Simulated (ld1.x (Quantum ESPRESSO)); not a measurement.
# How hard is this Zn (Z = 30) TM semilocal potential?

ld1.x (Quantum ESPRESSO) 7.5 input, shortened:

```
&input
   title='Zn', zed=30., rel=1, dft='PZ', iswitch=3,
   config='[Ar] 3d10 4s1 4p0'
 /
 &inputp
   pseudotype=1, tm=.true., lloc=1,
   nlcc=.true.
 /
3
3S  1  0   2.00   0.00  0.75  0.75  0.0
3D  3  2  10.00   0.00  0.90  0.90  0.0
3P  2  1   6.00   0.00  0.75  0.75  0.0
 &test
   configts(1)='3s2 3p6 3d10 4s1 4p0'
 /
```

Occupied shells without a wave of their own: 4s. They enter only through the test configuration that unscreens the potential, and ld1.x also counts them in the model core charge.

The pseudo-atom Hamiltonian at the reference potential is diagonalised in spherical Bessel functions j_l(qr) that vanish at 20 bohr, with q² up to the cutoff. All-electron valence levels (Ry): 3s -10.1705, 4s -1.0545, 3d -1.4787, 3p -6.8371, 4p -0.5879.

Q: How do the lowest levels (Ry) of each channel move with the cutoff, and are there ghosts?

A:

```
cutoff (Ry)      s #1     s #2     s #3     d #1     p #1     p #2  Σ f·Δε (mRy)
          8   -7.8418  -0.8121  -0.2127  -0.2109  -2.0266  -0.3170       46450.0
         18   -9.1962  -0.9834  -0.2447  -0.2254  -4.0423  -0.4408       31330.4
         35   -9.2842  -0.9979  -0.2475  -0.2472  -6.0293  -0.5414       19000.4
         55   -9.6896  -1.0224  -0.2516  -0.2993  -6.6819  -0.5781       13728.6
         90  -10.0870  -1.0563  -0.2574  -0.5967  -6.8241  -0.5883        9072.5
        140  -10.1342  -1.0624  -0.2585  -1.2171  -6.8295  -0.5886        2735.7
        230  -10.1638  -1.0640  -0.2587  -1.4736  -6.8370  -0.5889          64.6
        400  -10.1700  -1.0646  -0.2589  -1.4786  -6.8373  -0.5889           0.0
```

Result: no extra level below or beside the all-electron valence levels (s, d, p tested); the semilocal form is local in each channel, so this says nothing of the separable form that plane-wave codes build from it; 10 mRy is reached at 300 Ry and 1 mRy at over 300 Ry.

ld1.x takes every shell without a wave as core, so the model core holds the 4s electrons as well and exchange and correlation see them twice. This cancels in the reference configuration, but the file is broken for other ones, and its errors say nothing about a proper core correction. Its largest configuration-test error is -679 meV.

Run time: the run behind this took 2.4 s (wall time) on one thread (processor not recorded).
